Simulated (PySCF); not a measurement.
**Steps of a relaxation of [Er(NC)2]+**

[Er(NC)2]+ (singlet in the valence; each metal's 4f electrons, 11 of them, lie in its core potential, out of spins and levels). PySCF 2.14.0, RKS PBE0, Er lcecp-1-SVP with ECP57, N def2-SVP, C def2-SVP; non-relativistic Hamiltonian with scalar-relativistic core potentials where named; density fitting; no spin-orbit coupling. Origin of the start: template. Columns: position (Å) and force (eV/Å). Energies are counted from the last step; some of the 13 steps are shown. Forces carry noise of the integration grid, about 0.01 to 0.03 eV/Å.

Run from Python with OMP_NUM_THREADS=2. Where DIIS fails, smearing, a level shift and second-order steps follow.
It took 35 s on 2 threads of Arm Neoverse V1, with other jobs on the host, from the converged density of the start.

```xyz
5
step 0  E = 0.848 eV
Er    0.0000    0.0000   -0.2781     0.00    0.00    2.28
N     2.1073    0.0000    0.6650    -4.17    0.00   -1.78
C     3.1844    0.0000    1.1470     1.46    0.00    0.64
N    -2.1073    0.0000    0.6650     4.17    0.00   -1.78
C    -3.1844    0.0000    1.1470    -1.46    0.00    0.64
```

```xyz
5
step 4  E = 0.046 eV
Er    0.0000    0.0000   -0.3313     0.00    0.00    0.13
N     1.8571    0.0000    0.6624    -0.49    0.00   -0.12
C     2.9373    0.0000    1.1761     0.09    0.00    0.06
N    -1.8571    0.0000    0.6624     0.49    0.00   -0.12
C    -2.9373    0.0000    1.1761    -0.09    0.00    0.06
```

```xyz
5
step 8  E = 0.004 eV
Er    0.0000    0.0000   -0.4881     0.00    0.00   -0.01
N     1.7282    0.0000    0.6636     0.10    0.00    0.01
C     2.7712    0.0000    1.2533    -0.08    0.00    0.00
N    -1.7282    0.0000    0.6636    -0.10    0.00    0.01
C    -2.7712    0.0000    1.2533     0.08    0.00    0.00
```

Task: Where does the relaxation end?

Result: It converges at step 12 in C2v:
```xyz
5
step 12  E = 0
Er    0.0000    0.0000   -0.5329
N     1.7240    0.0000    0.6265
C     2.7054    0.0000    1.3129
N    -1.7240    0.0000    0.6265
C    -2.7054    0.0000    1.3129
```

Task: How did the contacts change?

Result: 
```
    contact  start (Å)  end (Å)
Er1–N2 (NC)      2.309    2.078
Er1–N4 (NC)      2.309    2.078
```


An lcecp potential fixes the number of 4f electrons, so in runs with it no electron can move into or out of that shell.
